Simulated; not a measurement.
Calculated with an electronic-structure code (gas phase, PBE0-D4/def2-TZVP geometries, no zero-point term in ΔE). CBS: MP2 limit from def2 TZ/QZ plus the TZ coupled-cluster correction, frozen cores. This one scheme is used for every species. DFT in def2-TZVPP. Each species was taken in one conformer, which may not be the lowest. Close contacts that the SMILES don't draw, and that count in the energies: Cl···Al 2.55 Å in `[CH3][Al]([CH3])[O]BCl`.

Consider the ligand exchange at a B–O bond: `[CH3][Al]([CH3])[O]BCl` + CH₃SH → `CSBCl` + `[CH3][Al]([CH3])[OH]`.

```csv
species,PBE0 energy (Eh)
`[CH3][Al]([CH3])[O]BCl`,-882.90976
CH₃SH,-438.53753
`CSBCl`,-923.49192
`[CH3][Al]([CH3])[OH]`,-397.92944
```

Question: Work out ΔE.

Answer: ΔE = (-923.49192) + (-397.92944) − (-882.90976) − (-438.53753) = 0.02593 Eh = +16.3 kcal/mol. CCSD(T)/CBS gives +17.8 kcal/mol.

Largest T1 diagnostic among the species: 0.013.

In def2-TZVPP, CCSD(T) changes the Hartree–Fock value by −1.3 kcal/mol (the triples alone add −0.2 kcal/mol) and MP2 changes it by −2.2 kcal/mol. The D4 term adds +1.2 kcal/mol with B3LYP and +0.7 kcal/mol with PBE0; it sums over pairs of atoms, weighted by their polarisabilities, and B3LYP, whose exchange is more repulsive, gets the larger term.

B3LYP here is the variant with VWN-RPA as its local correlation; programs differ in this.

Wall times of runs on species here (6 to 13 atoms): PBE0-D4/def2-TZVPP single point (4 runs), 0.35 to 6.5 s each on 2 to 4 threads, plus one NVIDIA H100 GPU for one of the runs; PBE0-D4/def2-TZVP vibrational analysis (3 runs), 7.5 s to 4.7 min each on 2 to 4 threads. They ran on AMD EPYC 7R13 or Intel Xeon 6975P-C (where recorded). Some hosts and some GPUs were shared, and the program was a development build.
